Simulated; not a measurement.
Consider the redistribution: `CB(O)[SiH3]` + `[NH2][InH][Br]` → `OB[SiH3]` + `[CH3][In]([NH2])[Br]`.

Program: an electronic-structure code. Geometries: PBE0-D4/def2-TZVP. ΔE: electronic, gas phase. CCSD(T)/CBS adds triple-zeta CCSD(T) − MP2 to the extrapolated MP2 energy (def2 sets, frozen cores). DFT in def2-TZVPP. HSE06 is defined as in plane-wave codes. def2 core potentials past Kr. For Br, In outer-core shells are correlated without core-valence functions, which leaves a few kJ/mol of doubt a bond. Scalar relativity is left out up to krypton. Each species was taken in one conformer, which may not be the lowest.

```csv
level,ΔE (kJ/mol),difference from CCSD(T)/CBS
PBE-D4,27.7,9.7
r2SCAN-D4,29.3,11.3
B97M-V,40.7,22.7
HSE06-D4,28.2,10.2
B2PLYP,19.8,1.8
PBE,26.3,8.3
r2SCANh,29.1,11.1
LC-ωPBE,28.9,10.9
MP2/def2-SVP,25.6,7.6
HF/CBS(def2),23.7,5.7
CCSD(T)/CBS,18.0,0
```

Largest T1 diagnostic among the species: 0.014.

In def2-TZVPP, CCSD(T) changes the Hartree–Fock value by −5.1 kJ/mol (the triples alone add −0.7 kJ/mol) and MP2 changes it by −9.8 kJ/mol. From BLYP to BHLYP (50 % exact exchange), in def2-TZVPP and without D4, ΔE moves by +4.8 kJ/mol. Leaving LDA and LC-ωPBE aside and taking each functional with its dispersion term where it has one, the values spread over 20.9 kJ/mol, from B2PLYP to B97M-V. LDA lies +12.1 kJ/mol from PBE without D4.

CCSD(T)/CBS has its own doubt, a few kJ/mol and more with outer-core shells, so smaller differences from it don't rank the levels.

Wall times of runs on species here (6 to 11 atoms): PBE-D4/def2-TZVPP single point (4 runs), 1.4 to 3.7 s each; PBE0-D4/def2-TZVP vibrational analysis (4 runs), 57 s to 3.1 min each. They ran on 2 to 4 threads of various Arm Neoverse and Intel Xeon processors (where recorded). Some hosts were shared, and the program was a development build.
